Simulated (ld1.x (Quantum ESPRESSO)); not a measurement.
# Pseudopotential generation for thulium (Tm): TM semilocal, PBE, scalar-relativistic.

thulium, norm-conserving Troullier–Martins (semilocal form), made with ld1.x (Quantum ESPRESSO) 7.5 (PBE, scalar-relativistic). Core [Kr] 4d10 5s2, reference 4f13 5p6 5d0 6s2 6p0. Waves: 6s (bound): rc 2.65 bohr; 5d (bound, empty): rc 3.30 bohr; 4f (bound): rc 0.95 bohr; 5p (bound): rc 1.50 bohr. Local part: the p channel. Core correction: a·sin(br)/r model core inside 0.45 bohr.

All-electron outer shells of the reference configuration (PBE, scalar-relativistic, ld1.x):

```csv
shell,level (eV),outermost node (bohr),outermost maximum (bohr)
4d,-171.61,0.24,0.50
5s,-53.37,0.59,1.10
5p,-26.90,0.63,1.26
6s,-3.87,1.49,3.33
4f,-3.09,–,0.50
6p,-1.12,1.84,4.67
5d,-0.79,0.72,2.12
```

Problem. Does the generator finish with these settings?

Solution. Yes, a potential is produced and its reference levels are reproduced.

Problem. Tests: 4f13 5p6 5d0 6s1 6p0; 4f13 5p6 5d0 6s0 6p0; 4f12 5p6 5d0 6s0 6p0; 4f13 5p6 5d0 6s1 6p1; 4f12 5p6 5d1 6s2 6p0; 4f12 5p6 5d1 6s1 6p0; 4f13 5p6 5d0 6s1.5 6p0. Which has the largest error in its energy relative to the reference configuration, and how large is it?

Solution. 4f12 5p6 5d1 6s2 6p0, with -203 meV (all-electron minus pseudo) on +4.93 eV.

A Bessel basis up to 400 Ry misses an occupied level by 0.03 Ry, so cutoffs and ghosts were not judged.

The calculation behind this needed 2.4 s (wall time) on one thread (processor not recorded).
